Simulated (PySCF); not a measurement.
Task: Give a PBE0-D3(BJ)/def2-SVP geometry of InChI=1S/C5H6F2/c1-5(6,7)4-2-3-4/h2H,3H2,1H3.

Result: 
Z-matrix in Å and degrees, rows numbered from 1:
```
C 
C   1  1.5078
F   2  1.3624  1  109.05
F   2  1.3580  1  109.49  3   116.41
C   2  1.4826  1  113.74  3  -121.25
C   5  1.2955  2  150.35  1  -114.88
C   5  1.4962  2  144.97  1    62.78
H   1  1.0990  2  108.56  3   -56.58
H   1  1.0979  2  110.03  3  -176.31
H   1  1.0978  2  110.04  3    63.03
H   6  1.0864  5  149.75  7  -179.88
H   7  1.1010  5  119.25  6  -106.32
H   7  1.1020  5  119.95  6   105.68
```

The C–C distances run from 1.296 Å (C5=C6, drawn double) to 1.508 Å (C1–C2, drawn single), a spread of 0.212 Å. The 3-membered ring C5–C6–C7 has internal angles of 51.2° to 64.7°.

Computed with PBE0-D3(BJ)/def2-SVP geometry optimisation, gas phase (PySCF 2.14.0).

Point group: C1 (no symmetry element, even within 0.4 Å). Whether it is a minimum is left open (no frequencies). The numbers are those of one conformer (C1–C2–C5–C6 -115°).

Cost: the PBE0-D3(BJ)/def2-SVP geometry optimisation behind this (13 atoms in its input) took 1.8 min of wall time on one thread of Arm Neoverse V2, with a peak memory of 0.54 GiB. The host was shared with other jobs, which can slow a run.
